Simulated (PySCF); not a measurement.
# Correlation energy of U(74+) (uranium, charge +74)

Starting occupation: [Ar]. All numbers are calculated (PySCF 2.14, X2C-1e with screened-nucleus spin-orbit coupling, Gaussian nucleus, in an even-tempered Gaussian basis (17 s from 9.9 bohr⁻², ratio 2.6; 15 p from 13 bohr⁻², ratio 2.6; 5 d from 13 bohr⁻², ratio 2.8; 3 f from 200 bohr⁻², ratio 2.8)). Frozen: [Ne]; 8 electrons correlated; the 64 highest virtual spinors left out.

MP2 pair energies summed by pair of shells (mhartree):

| pair | energy | share (%) |
| --- | --- | --- |
| 3p3/2-3p3/2 | -210.85 | 45.4 |
| 3p1/2-3p3/2 | -156.62 | 33.7 |
| 3p1/2-3p1/2 | -38.57 | 8.3 |
| 3p3/2-3s1/2 | -26.89 | 5.8 |
| 3p1/2-3s1/2 | -16.07 | 3.5 |
| 3s1/2-3s1/2 | -15.06 | 3.2 |

Total MP2 correlation energy: -464.06 mhartree.

The virtual space was cut to 54 spinors, which keep -447.96 of the -464.06 mhartree of MP2 correlation.

```
  level  correlation energy (mhartree)
   CCSD                        -481.36
    (T)                          -0.89
CCSD(T)                        -482.25
```

Diagnostics: T1 = 9.6e-05, largest double amplitude 0.027.

Cost of the coupled-cluster step: of the order of 15 core-seconds, for 8 occupied and 54 virtual spinors.

The coupled-cluster values are those of the cut space; adding the MP2 remainder, -16.10 mhartree, estimates the full space.

At this charge the one-electron X2C treatment keeps the bare 1/r₁₂, with no two-electron picture change or Breit term. The effect here is smaller than on the frozen 1s shell.
